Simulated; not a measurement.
PBE against CCSD(T) for [arsine]+. Each level is taken at its own relaxed geometries (where no basis is named, def2-TZVP; correlated levels with the program's default frozen cores; DFT functionals carry a dispersion term only where D3 is named; B3LYP without a tag has the VWN-RPA local term).

The structure compared is the lowest at CCSD(T) among those that both levels reach and that pass the checks made (modes over 15 cm⁻¹, clear bonding, no singlet with degenerate open orbitals and, where defined, T1 under 0.022 for singlets or 0.03 for open shells and <S²> within 0.1 of the pure value). Its geometry at PBE:

```xyz
4

As    -0.0038    -0.0030     0.3211
H     -0.8391    -1.1785    -0.1279
H     -0.6001     1.3186    -0.1020
H      1.4430    -0.1372    -0.0912
```
Charge +1, spin multiplicity 2.

```tsv
quantity	BLYP/6-31G*	B3LYP/6-31G*	PBE	r2SCAN	B3LYP (VWN5)	PBE0	CCSD(T)
mean As–H bond of the doublet (Å)	1.523	1.508	1.510	1.494	1.501	1.497	[?]
highest mode of the doublet (cm⁻¹)	2245	2334	2275	2358	2324	2362	[?]
harmonic zero-point energy of the doublet (kcal/mol)	13.08	13.59	13.14	13.59	13.51	13.66	[?]
```

Q: Estimate the withheld CCSD(T) values from the levels shown.

A: 
- mean As–H bond of the doublet (Å), CCSD(T): 1.493
- highest mode of the doublet (cm⁻¹), CCSD(T): 2393
- harmonic zero-point energy of the doublet (kcal/mol), CCSD(T): 13.81

PBE − CCSD(T): mean As–H bond of the doublet (Å) +0.018; highest mode of the doublet (cm⁻¹) -118; harmonic zero-point energy of the doublet (kcal/mol) -0.68.

Open shells are unrestricted. CCSD(T) started from a stationary point reached with PBE0/def2-TZVP. Only some starts were tried; other isomers or loose complexes may lie lower. Multiplicity 4 is left out (loose pieces at CCSD(T)). Modes are matched by rank, not by symmetry. The multiplicity alone is fixed; the levels may sit in different spatial states. 

CCSD(T) is a level with limits of its own, so these are differences from it and not errors. Atoms up to krypton are treated without relativity. Differences are taken before rounding.
Like structures have the same bonds, angles within 12° and torsions within 30°; open shells and d-metal species must also agree within 0.045 Å and 12 % in the top mode, and such a diatomic may not be both longer by over 0.015 Å and stiffer by over 3 % at one level, to screen out the grossest mismatches of electronic state.
Bonds are judged by distance (1.2 times the sum of covalent radii, 1.32 for bridging hydrogen, 1.5 where pieces are held stiffly; atoms across a flat four-ring of two O, N, S or halogen bridges, and doubly bridged s-block atoms, are not joined).
